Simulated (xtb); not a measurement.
sulfur trioxide (O3S), singlet, at a GFN2-xTB geometry.

The xtb input:
```
$ xtb mol.xyz --gfn 1 --etemp 5000 --json

# file mol.xyz
4

O     -0.69178694    -1.23678958    -0.04601210
S     -0.00000000     0.00000000    -0.00000000
O     -0.72514024     1.21840142    -0.00209182
O      1.41692719     0.01838817     0.04810392
```

**Question.** What does this run give for the total energy (a free energy at this electronic temperature), HOMO-LUMO gap, dipole moment, partial charges in atom order?

**Answer.** 
```
Item                                                                                         Value
-----------------------------------------------------------  -------------------------------------
total energy (a free energy at this electronic temperature)                            -17.6495 Eh
HOMO-LUMO gap                                                                              5.83 eV
dipole moment                                                                               0.00 D
partial charges in atom order                                O1 -0.22, S2 0.65, O3 -0.22, O4 -0.22
```
